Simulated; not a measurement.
Cu(PH3)(OMe) (CH6CuOP). The state is a triplet with charge 0. Geometry PBE0-D4/def2-SVP, that of the neutral singlet; atoms count from 1.

Cartesian coordinates in Å:
```
Cu -0.1600 0.1082 -0.5096
P 0.6078 -1.0294 -2.1611
H 2.0128 -1.1871 -2.2949
H 0.3320 -0.6295 -3.4960
H 0.2533 -2.3983 -2.2951
O -0.8357 1.0941 0.8115
C -0.6011 1.0189 2.1592
H -0.8959 0.0482 2.6250
H -1.1774 1.7964 2.7087
H 0.4642 1.1785 2.4523
```

At PBE0-D4/def2-TZVP a singlet of charge 0 lies 4.04 eV below the triplet at the same geometry.

**Question.** Estimate the Mulliken populations from the PBE0/def2-TZVP orbitals of the program.

**Answer.** 
```
atom  charge (e)  spin (α − β)  d electrons
 Cu1        0.20          0.92         9.51
  P2       -0.23          0.42            –
  H3        0.10          0.01            –
  H4       -0.03          0.24            –
  H5        0.11         -0.01            –
  O6       -0.35          0.35            –
  C7       -0.14         -0.03            –
  H8        0.11          0.03            –
  H9        0.14          0.06            –
 H10        0.11          0.02            –
```
Mulliken values and Mayer orders depend strongly on the basis.

**Question.** Where does the spin sit?

**Answer.** Summed by element: Cu 0.92, P 0.42, H 0.34, O 0.35, C -0.03, of 2 unpaired in all. Largest on single atoms: Cu1 0.92, P2 0.42, O6 0.35.

**Question.** And the Mayer bond orders between bonded heavy atoms (over 0.3)?

**Answer.** Cu1–P2 1.21 (2.15 Å); Cu1–O6 0.95 (1.78 Å); O6–C7 0.98 (1.37 Å).
